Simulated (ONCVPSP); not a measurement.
**Varying the ONCV potential for actinium (Ac)**

Base potential:

ONCVPSP 4.0.1 input, shortened (lines: element, Z, core and valence counts, functional; n l f; lmax; l rc ep ncon nbas qcut; lloc lpopt rc5 dvloc0; l nproj debl; icmod fcfact rcfact), PBE, scalar-relativistic:

```
  Ac 89.00   13    5        4      upf
    1    0    2.00
    2    0    2.00
    2    1    6.00
    3    0    2.00
    3    1    6.00
    3    2   10.00
    4    0    2.00
    4    1    6.00
    4    2   10.00
    4    3   14.00
    5    0    2.00
    5    1    6.00
    5    2   10.00
    6    0    2.00
    6    1    6.00
    6    2    1.00
    7    0    1.75
    7    1    0.25
    3
    0    2.95    0.00    4    8    4.00
    1    3.35    0.00    5    9    4.80
    2    4.00    0.00    4    9    4.30
    3    3.45    0.10    4    7    3.80
    4    5    2.55    0.00
    0    2    3.50
    1    2    1.90
    2    2    1.20
    3    2    3.80
    1    0.65    0.00
```

In the f channel the program set the typed energies aside and used -0.010, 3.790 Ha.

Cutoffs, loose and tight: the cutoffs (Ha) at which the residual kinetic energy of the hardest occupied pseudo-wave falls to 1 and 0.1 mHa per electron. They do not see the model core or the augmentation charge, which bear on the density cutoff. Test errors are all-electron minus pseudo excitation energies from the reference, over the configurations 6s2 6p6 6d1 7s2 7p0; 6s2 6p6 6d1 7s1 7p0; 6s2 6p6 6d1 7s0 7p0; 6s2 6p6 6d0 7s2 7p1. A dash means not determined; rows that change the core or the reference have their own tests.

For the base: The cutoffs count occupied waves only; projector 2 of the f channel, the hardest unoccupied one, needs 22 Ha at the loose tolerance.

A true bound ghost makes a file unfit for plane-wave use even where its test errors are small: the radial tests pick states by their node count and pass the ghost by.

| change | outcome | cutoff, loose | cutoff, tight | bound ghosts | GHOST(+) flags above zero | largest test error (meV) |
| --- | --- | --- | --- | --- | --- | --- |
| base | generated, projector energies reset by the program | 5.0 Ha | 7.7 Ha | none | none | -13 |
| f: qcut 2.7 | generated, projector energies reset by the program | 5.0 Ha | 7.7 Ha | none | f | -13 |
| reference 6s2 6p6 6d1 7s1; wave 6p+7p: rc 3.35 bohr, ncon 5, nbas 9, qcut 4.8 1/bohr, 2 projectors becomes 6p: rc 3.35 bohr, ncon 5, nbas 9, qcut 4.8 1/bohr, 2 projectors, debl 1.9 Ha | generated, projector energies reset by the program | 5.3 Ha | 7.7 Ha | none | none | -56 |
| f: rc 2.4; local potential polynomial inside 2.40 bohr (lpopt 5, dvloc0 0 Ha) | generated, projector energies reset by the program | 5.0 Ha | 7.7 Ha | none | s | -13 |
| functional LDA (Perdew-Zunger) | generated, projector energies reset by the program | 5.0 Ha | 7.6 Ha | none | none | -13 |
| local potential polynomial inside 2.35 bohr (lpopt 5, dvloc0 6 Ha) | generated, projector energies reset by the program | 5.0 Ha | 7.7 Ha | s, p | p | -13 |
| fully relativistic | generated, projector energies reset by the program | 5.7 Ha | 8.1 Ha | none | none | -8.5 |
| s: rc 4.06 | generated, projector energies reset by the program | 4.2 Ha | 7.7 Ha | none | none | -18 |

Cost: 8 timed runs behind this needed 5.6 to 9.9 s of wall time each (median 6 s), on one thread (processor not recorded).
